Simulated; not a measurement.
A made-up structure of CH₃OSSi (charge -1), closed shell:

O1  (-3.346, 0.104, -0.826)
C2  (-0.375, -1.104, -0.162)
Si3  (0.352, 0.648, 0.136)
S4  (-2.007, -0.947, -0.660)
H5  (0.324, 1.494, -1.095)
H6  (1.794, 0.633, 0.579)
H7  (-0.383, 1.395, 1.200)
(Å)

It is relaxed with PBE-D4/def2-SVPD and then PBE0-D4/def2-TZVPD. Atoms count as bonded within 1.22 times the sum of their covalent radii (H–H: 0.88 Å). The end point is not checked to be a true minimum.

(1) Does its bonding change? (A judgement: the text doesn't fix the answer.)

## Answers

(1) Computed: No: no bond forms or breaks.

Where it ends: The first stage lowers the energy by 1.04 eV in 9 steps. It ends as CH₃OSSi ([O][S][C][SiH3]), total charge -1:
```json
{"atom": "O1", "x (Å)": "-2.9500", "y (Å)": "0.0745", "z (Å)": "-0.8043"}
{"atom": "C2", "x (Å)": "-0.5355", "y (Å)": "-0.9583", "z (Å)": "-0.1911"}
{"atom": "Si3", "x (Å)": "0.2481", "y (Å)": "0.6574", "z (Å)": "0.1131"}
{"atom": "S4", "x (Å)": "-2.0421", "y (Å)": "-1.1130", "z (Å)": "-0.6171"}
{"atom": "H5", "x (Å)": "0.3053", "y (Å)": "1.5774", "z (Å)": "-1.0745"}
{"atom": "H6", "x (Å)": "1.6884", "y (Å)": "0.5140", "z (Å)": "0.5204"}
{"atom": "H7", "x (Å)": "-0.3550", "y (Å)": "1.4703", "z (Å)": "1.2247"}
```

Labels in which every atom is bracketed show which atoms are joined, not bond orders.

For scale, one of the runs: PBE0-D4/def2-TZVPD relaxation, 193 basis functions, launched by `dft run in.yaml --threads 2 --pin off --events-out ev --progress --plain --max-ram 4352MiB`. Hardware: 2 CPU threads of an Arm Neoverse V2, shared host. Wall time about 85 s.
